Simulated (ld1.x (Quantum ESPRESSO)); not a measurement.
## Configuration tests for manganese (Mn) (ultrasoft)

manganese (Mn), ultrasoft, made with ld1.x (Quantum ESPRESSO) 7.5 (PBEsol, non-relativistic). Core [Ne], reference 3s2 3p6 3d5 4s2 4p0. Waves: 3s (bound): rcut 1.15, rcutus 1.25 bohr; 4s (bound): rcut 1.15, rcutus 1.25 bohr; 3p (bound): rcut 1.35, rcutus 1.45 bohr; 4p (bound, empty): rcut 1.35, rcutus 1.45 bohr; 3d (bound): rcut 1.60, rcutus 1.85 bohr; 3d channel at 0.5 Ry: rcut 1.60, rcutus 1.85 bohr. Local part: all-electron potential smoothed inside 0.95 bohr (lloc = -1). Core correction: none. Augmentation charge: PSQ, radius 1.15 bohr.

Energies are relative to the spin-unpolarised reference configuration 3s2 3p6 3d5 4s2 4p0; without spin polarisation the order of configurations can differ from experiment.

Its overlap operator is not positive definite in a basis up to 400 Ry (lowest eigenvalue s -0.02, p -0.49), so the file is unfit for use: the generalised eigenproblem breaks down once the basis is large enough, and its test numbers describe a broken file.

```json
{"valence configuration": "3s2 3p6 3d5 4s1 4p0", "charge": "+1", "ΔE all-electron (eV)": "8.321", "error AE − PS (meV)": "+0.5"}
{"valence configuration": "3s2 3p6 3d5 4s0 4p0", "charge": "+2", "ΔE all-electron (eV)": "23.648", "error AE − PS (meV)": "+2.3"}
{"valence configuration": "3s2 3p6 3d4 4s0 4p0", "charge": "+3", "ΔE all-electron (eV)": "56.327", "error AE − PS (meV)": "-18"}
{"valence configuration": "3s1 3p6 3d5 4s2 4p0", "charge": "+1", "ΔE all-electron (eV)": "91.595", "error AE − PS (meV)": "-34"}
{"valence configuration": "3s2 3p6 3d4 4s2 4p1", "charge": "0", "ΔE all-electron (eV)": "8.094", "error AE − PS (meV)": "+17"}
{"valence configuration": "3s2 3p5 3d5 4s2 4p0", "charge": "+1", "ΔE all-electron (eV)": "61.604", "error AE − PS (meV)": "+7.0"}
{"valence configuration": "3s2 3p6 3d3 4s0 4p0", "charge": "+4", "ΔE all-electron (eV)": "107.325", "error AE − PS (meV)": "+67"}
```

Levels in the configuration 3s2 3p6 3d5 4s0 4p0:

```
level  all-electron (eV)  pseudo (eV)
   3s           -101.639     -101.646
   3p            -71.875      -71.877
   3d            -24.436      -24.450
```

The ghost test of this file was not conclusive.

Cost: the run behind this took 3.2 s of wall time on one thread (processor not recorded).
